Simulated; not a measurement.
Cost and result for the atomization energy of C3H11BSi, SMILES `BC[SiH2]CC` (16 atoms, 15 bonds).

```xyz
16

B    -2.033    0.752    0.389
C    -1.507   -0.004   -0.829
Si    0.295    0.557   -1.076
C     1.352    0.222    0.436
C     1.303   -1.226    0.913
H    -2.522    1.841    0.272
H    -1.897    0.307    1.495
H    -1.438   -1.090   -0.713
H    -1.990    0.248   -1.778
H     0.829   -0.202   -2.243
H     0.326    2.006   -1.414
H     2.381    0.510    0.193
H     1.033    0.897    1.239
H     0.293   -1.511    1.219
H     1.960   -1.389    1.771
H     1.616   -1.918    0.126
```

Total charge 0; spin multiplicity 1. All single points use the PBE0-D4/def2-TZVP geometry. It is one conformer, not always the lowest. Program: an electronic-structure code. All runs use 4 threads of an Arm Neoverse V1 on a shared host. Times are those of one run each, without the atoms' runs, and a repeat can differ threefold. Electronic energies, without spin–orbit coupling; frozen cores. CCSD(T)/CBS adds CCSD(T) − MP2 in def2-TZVPP to the MP2 limit, and its time is that of the two runs behind it. T1 = 0.010. B3LYP takes the VWN-RPA correlation (the form of Gaussian; ORCA's B3LYP/G).

CCSD(T)/CBS is a level of theory with its own doubt, some kJ/mol a heavy atom from the limit and from the frozen cores, so smaller differences don't rank the functionals.

```json
{"level": "PBE-D4/def2-TZVPP (with forces)", "functions": "320", "wall time": "4.3 s"}
{"level": "PBE0-D4/def2-TZVPP", "functions": "320", "wall time": "4.9 s"}
{"level": "r2SCAN-D4/def2-TZVPP (with forces)", "functions": "320", "wall time": "7.5 s"}
{"level": "B3LYP-D4/def2-TZVPP (with forces)", "functions": "320", "wall time": "8.5 s"}
{"level": "B2PLYP/def2-TZVPP", "functions": "320", "wall time": "9 s"}
{"level": "ωB97X-V/def2-TZVPP", "functions": "320", "wall time": "13 s"}
{"level": "ωB97M-V/def2-TZVPP (with forces)", "functions": "320", "wall time": "19 s"}
{"level": "MP2/def2-QZVPP", "functions": "628", "wall time": "49 s"}
{"level": "CCSD(T)/def2-TZVPP", "functions": "320", "wall time": "21 min"}
{"level": "CCSD(T)/CBS(def2)", "functions": "–", "wall time": "22 min"}
```

(1) What atomization energy does each give, and how far from CCSD(T)/CBS? (Estimate.)

## Answers

(1) The calculation gave: 
```
                             level  atomization (kJ/mol)  difference from CCSD(T)/CBS  per bond
   PBE-D4/def2-TZVPP (with forces)                5906.2                         56.1       3.7
                PBE0-D4/def2-TZVPP                5873.2                         23.1       1.5
r2SCAN-D4/def2-TZVPP (with forces)                5876.8                         26.7       1.8
 B3LYP-D4/def2-TZVPP (with forces)                5871.8                         21.7       1.4
                 B2PLYP/def2-TZVPP                5803.1                        -47.0      -3.1
                ωB97X-V/def2-TZVPP                5875.9                         25.8       1.7
  ωB97M-V/def2-TZVPP (with forces)                5878.7                         28.6       1.9
                    MP2/def2-QZVPP                5828.6                        -21.5      -1.4
                CCSD(T)/def2-TZVPP                5731.9                       -118.2      -7.9
                 CCSD(T)/CBS(def2)                5850.1                          0.0       0.0
```

From PBE to PBE0 (25 % exact exchange), in def2-TZVPP and without D4, the atomization energy moves by −28.1 kJ/mol: exact exchange takes away binding that semilocal exchange gives to molecules. In def2-TZVPP, CCSD(T) changes the Hartree–Fock value by +1196.5 kJ/mol (the triples alone add +56.3 kJ/mol) and MP2 changes it by +1223.5 kJ/mol; breaking electron pairs costs correlation energy, which Hartree–Fock lacks. The D4 term adds +52.0 kJ/mol with B3LYP and +27.7 kJ/mol with PBE0; it sums over pairs of atoms, weighted by their polarisabilities, and B3LYP, whose exchange is more repulsive, gets the larger term.
